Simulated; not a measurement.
Cu(CO)(NH2) (CH₂CuNO). The state is a triplet with charge 0. Geometry B3LYP-D4/def2-SVP, that of the neutral singlet; atoms count from 1.

```xyz
6

Cu   -0.090    0.061    0.285
C    -0.235    0.113    2.081
O    -0.287    0.116    3.219
N     0.058    0.006   -1.506
H     0.785    0.500   -2.017
H    -0.231   -0.796   -2.062
```

At PBE0-D4/def2-TZVP a singlet of charge 0 lies 2.89 eV below the triplet at the same geometry.

(1) Estimate the Mulliken populations from the PBE0/def2-TZVP orbitals of the program.

(2) Where does the spin sit?

(3) And the Mayer bond orders between heavy atoms (over 0.3)?

Results:

(1) 
| atom | charge (e) | spin (α − β) | d electrons |
| --- | --- | --- | --- |
| Cu1 | 0.20 | 0.47 | 9.52 |
| C2 | -0.26 | 0.61 | – |
| O3 | -0.10 | 0.22 | – |
| N4 | -0.38 | 0.74 | – |
| H5 | 0.27 | -0.02 | – |
| H6 | 0.27 | -0.02 | – |
Mulliken values depend strongly on the basis.

(2) Summed by element: Cu 0.47, C 0.61, O 0.22, N 0.74, H -0.04, of 2 unpaired in all. Largest on single atoms: N4 0.74, C2 0.61, Cu1 0.47.

(3) Cu1–C2 0.95 (1.80 Å); Cu1–N4 1.08 (1.80 Å); C2–O3 2.15 (1.14 Å).
